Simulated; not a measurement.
Isolated molecules relaxed with PBE0-D4/def2-TZVP; ΔE leaves out vibrations. CCSD(T)/CBS is the MP2 limit (def2-TZVPP, def2-QZVPP) plus CCSD(T) − MP2 in def2-TZVPP, frozen cores. DFT in def2-TZVPP. B3LYP here is the variant with VWN-RPA as its local correlation; programs differ in this. HSE06 is defined as in plane-wave codes. One conformer a species, not always the lowest.

`C=C[CH2][AlH][Cl]` + `P[SiH2][AlH][Cl]` → `C=C[CH2][Al]([Cl])[Cl]` + `[AlH2][SiH2]P`  (redistribution)

```json
{"level": "LDA (SPW92)", "ΔE (eV)": "0.24"}
{"level": "B3LYP-D4", "ΔE (eV)": "0.14"}
{"level": "HSE06-D4", "ΔE (eV)": "0.17"}
{"level": "CAM-B3LYP-D4", "ΔE (eV)": "0.13"}
{"level": "BLYP", "ΔE (eV)": "0.17"}
{"level": "PBE0", "ΔE (eV)": "0.18"}
{"level": "r2SCANh", "ΔE (eV)": "0.18"}
{"level": "HF/def2-TZVPP", "ΔE (eV)": "0.08"}
```

Question: What does CCSD(T)/CBS give? (An estimate is asked.)

Answer: The calculation gave: +0.13 eV. The listed levels differ from it by 0.11, 0.01, 0.04, 0.00, 0.04, 0.05, 0.05, -0.05 eV.

Largest T1 diagnostic among the species: 0.014.

In def2-TZVPP, CCSD(T) changes the Hartree–Fock value by +0.04 eV (the triples alone add +0.01 eV) and MP2 changes it by +0.05 eV. At CCSD(T), def2-SVP lies −0.05 eV from the extrapolated value and def2-TZVPP −0.01 eV.

CCSD(T)/CBS has its own doubt, a few kJ/mol and more with outer-core shells, so smaller differences from it don't rank the levels.

Wall times of runs on species here (9 to 11 atoms): CCSD(T)/def2-SVP single point (4 runs), 1.3 to 11 s each; PBE0-D4/def2-TZVPP single point (4 runs), 1.9 to 8.5 s each; PBE0-D4/def2-TZVP relaxation (4 runs), 11 to 80 s each; PBE0-D4/def2-TZVP vibrational analysis (4 runs), 72 s to 5 min each. They ran on 2 to 4 threads of various AMD EPYC, Arm Neoverse and Intel Xeon processors. The hosts were shared, and the program was a development build.
